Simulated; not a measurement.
Input (CCSD(T)/aug-cc-pV(D+d)Z): A basis named .json is the Basis Set Exchange file of that set.

Input:
```yaml
crystal:
  periodic: [false, false, false]
  atoms:
    - {symbol: Al, position_ang: [-0.00000000, -0.00000000, -0.11870982]}
    - {symbol: H, position_ang: [0.00000000, 0.00000000, 1.54322771]}
basis:
  gaussian:
    orbitals: aug-cc-pV_D+d_Z.json
magnetization: {spin_polarized: false}
correlation: {method: ccsd_t, electrons: outside_noble_gas}
```

End of the output:

```
integrals: 0.01 GiB planned
425 factors; integrals over basis functions are off by at most 6.7e-4 eV
mean field: 0.06 GiB planned
mean field evaluation 1: about -6597.2073 eV, gradient 6.9e0 eV
mean field evaluation 2: about -6597.2073 eV, gradient 6.9e0 eV
mean field evaluation 4: about -6597.5602 eV, gradient 4.9e-1 eV
mean field evaluation 8: about -6597.5634 eV, gradient 1.7e-4 eV
mean field evaluation 16: about -6584.4191 eV, gradient 1.6e1 eV
mean field evaluation 32: about -6591.0412 eV, gradient 8.7e-2 eV
mean field -6597.56337318 eV, -242.4559819754 hartree, gradient 1.1e-6 eV, S^2 0.000000; 3 other end points of the search recorded, 0 dependent functions left out; unrestricted orbitals would lower it
determinant -6597.56337318 eV, -242.4559819754 hartree, with singles and doubles -6599.67373928 eV, -242.5335364989 hartree
determinant -6591.03996616 eV, -242.2162511892 hartree, with singles and doubles -6593.48081452 eV, -242.3059507119 hartree
5 core orbitals not correlated
reference -6597.56337318 eV, -242.4559819754 hartree; 2, 2 occupied and 34, 34 virtual orbitals, 425 factors
second order -1.48178165 eV of doubles, -0.00000000 eV of singles
coupled cluster: 0.06 GiB planned
cycle   1  -2.08970078 eV  change   -3.2e-2 eV  update   1.5e-2
cycle   2  -2.09125483 eV  change   -1.6e-3 eV  update   4.8e-3
cycle   3  -2.09349621 eV  change   -2.2e-3 eV  update   1.6e-3
cycle   4  -2.09419095 eV  change   -6.9e-4 eV  update   4.9e-4
cycle   5  -2.09436640 eV  change   -1.8e-4 eV  update   2.1e-4
cycle   6  -2.09439717 eV  change   -3.1e-5 eV  update   7.1e-5
cycle   7  -2.09439782 eV  change   -6.5e-7 eV  update   2.3e-5
cycle   8  -2.09439234 eV  change    5.5e-6 eV  update   7.9e-6
cycle   9  -2.09438824 eV  change    4.1e-6 eV  update   2.6e-6
cycle  10  -2.09438713 eV  change    1.1e-6 eV  update   8.1e-7
perturbative correction -0.03145897 eV, -0.0011560958 hartree
Total energy: -6599.68921929 eV, -242.5341053787 hartree
```
